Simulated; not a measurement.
Reactions of CH6AlFSi2 (`F[Si]1([SiH3])[CH2][AlH]1`).

Calculated with an electronic-structure code (gas phase, PBE0-D4/def2-TZVP geometries, no zero-point term in ΔE). CCSD(T)/CBS is the MP2 limit (def2-TZVPP, def2-QZVPP) plus CCSD(T) − MP2 in def2-TZVPP, frozen cores. This one scheme is used for every species. def2 core potentials past Kr. For Ge, Hf outer-core shells are correlated without core-valence functions, which leaves a few kJ/mol of doubt a bond. Scalar relativity is left out up to krypton. One conformer a species, not always the lowest.

| reaction | CCSD/CBS(def2) (kJ/mol) |
| --- | --- |
| `F[Si]1([SiH3])[CH2][AlH]1` + `CC#CS` → `CC#CS[SiH3]` + `F[SiH]1[CH2][AlH]1` | -53 |
| `F[Si]1([SiH3])[CH2][AlH]1` + `OC[SiH2]S` → `[SiH3]OC[SiH2]S` + `F[SiH]1[CH2][AlH]1` | -84 |
| `F[Si]1([SiH3])[CH2][AlH]1` + `[OH][Hf]([Cl])([Cl])[Cl]` → `[SiH3][O][Hf]([Cl])([Cl])[Cl]` + `F[SiH]1[CH2][AlH]1` | -108 |
| `F[Si]1([SiH3])[CH2][AlH]1` + `CO[SiH](Cl)Cl` → `CO[SiH]([SiH3])Cl` + `F[Si]1(Cl)[CH2][AlH]1` | 10 |
| `F[Si]1([SiH3])[CH2][AlH]1` + `CB(N)CCl` → `F[Si]1(Cl)[CH2][AlH]1` + `CB(N)C[SiH3]` | -177 |
| `F[Si]1([SiH3])[CH2][AlH]1` + `C#[C][GeH2][F]` → `F[Si]1(F)[CH2][AlH]1` + `C#[C][GeH2][SiH3]` | -105 |
| `F[Si]1([SiH3])[CH2][AlH]1` + `FC[SiH](F)Cl` → `F[SiH](Cl)C[SiH3]` + `F[Si]1(F)[CH2][AlH]1` | -270 |
| `F[Si]1([SiH3])[CH2][AlH]1` + `NC(O)(F)F` → `OC(F)(F)N[SiH3]` + `F[SiH]1[CH2][AlH]1` | -43 |
| `F[Si]1([SiH3])[CH2][AlH]1` + `[OH][Al]([OH])[Cl]` → `[OH][Al]([Cl])[O][SiH3]` + `F[SiH]1[CH2][AlH]1` | -106 |

Q: Give the CCSD(T)/CBS values in the same order. (An estimate is asked.)

A: Computed: -53, -80, -104, 11, -175, -102, -267, -40, -100 kJ/mol.

Largest T1 diagnostic: 0.014, for `[OH][Hf]([Cl])([Cl])[Cl]`.

Wall times of runs on species here (6 to 15 atoms): PBE0-D4/def2-TZVPP single point (22 runs), 1.9 to 9.1 s each on 2 to 4 threads, plus one NVIDIA H100 GPU for one of the runs; CCSD(T)/def2-TZVPP single point (22 runs), 4.6 s to 7.1 min each on 2 to 4 threads, plus one NVIDIA H100 GPU for 2 of the runs. They ran on various AMD EPYC, Arm Neoverse and Intel Xeon processors (where recorded). Some hosts and some GPUs were shared, so the times are rough. The program was a development build.
